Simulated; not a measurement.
Values are calculated unless marked as measured or tabulated.
Task: Successive ionisation energies (eV) of one element, from differences of total energies of ions in their ground configurations, starting at charge 22: 589.80, 621.25, 653.09, 701.52, 734.83, 768.51, 802.53, 954.87, 990.85, 1027.1, 1063.5, 1205.0, 1245.4, 1363.5, 1405.0, 1662.8, 1733.5, 1805.4, 1878.3, 1952.2, 2027.2, 2103.2. Code: a radial shooting solver on a logarithmic mesh with Libxc functionals. Model: Dirac Kohn-Sham, BLYP, spin-unpolarised, spherical densities, finite nucleus; open shells fill j = l - 1/2 first; Fermi nuclear charge, rms radius 5.82 fm (estimated from 0.836 A^(1/3) + 0.57 fm). Which element is it?

Result: Berkelium (Z = 97). The first species listed is Bk22+ in [Xe] 4f14 5d7, the last Bk43+ in [Kr] 4d10 4f8.

Time and hardware: 23 timed runs behind this needed 0.11 to 0.17 s of wall time each (median 0.14 s), on one thread (processor not recorded).
